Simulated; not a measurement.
The nuclear charge of neutral protactinium is varied continuously with 91 electrons held in [Rn] 5f2 6d1 7s2. Calculated with a radial shooting solver on a logarithmic mesh with Libxc functionals: scalar-relativistic Kohn-Sham, PBE, spin-unpolarised, spherical densities, finite nucleus; Fermi nuclear charge, rms radius 5.6995 fm. By the Hellmann-Feynman theorem dE/dZ = E(electron-nucleus)/Z, the electronic potential at the nucleus (averaged over a nucleus of fixed radius). The scalar-relativistic energy here is not variational (the density holds large components alone), so the two differ by a part that grows with Z.

Z     E (hartree)  E(electron-nucleus)/Z (hartree)  HOMO  e(HOMO) (eV)  <r> HOMO (bohr)
90.8  -27038.0676                         -751.830    5f        -0.504            1.704
90.9  -27114.2564                         -753.215    5f        -1.405            1.655
91    -27190.5879                         -754.600    5f        -2.362            1.614
91.1  -27267.0622                         -755.985    6d        -3.006            3.248
91.2  -27343.6793                         -757.371    6d        -3.670            3.168
91.3  -27420.4394                         -758.758    6d        -4.359            3.096
91.4  -27497.3425                         -760.146    6d        -5.073            3.030
91.5  -27574.3888                         -761.535    6d        -5.810            2.970
91.6  -27651.5783                         -762.925    6d        -6.569            2.914
91.7  -27728.9113                         -764.316    6d        -7.349            2.862
91.8  -27806.3878                         -765.708    6d        -8.150            2.814
91.9  -27884.0081                         -767.102    6d        -8.969            2.769
92    -27961.7721                         -768.497    6d        -9.808            2.726

The central difference of E at Z = 91 is -764.029 hartree, to compare with the third column; the second derivative is -14.3 hartree.

Time and hardware: 13 timed runs behind this needed 0.16 to 0.18 s of wall time each (median 0.17 s), on one thread (processor not recorded).
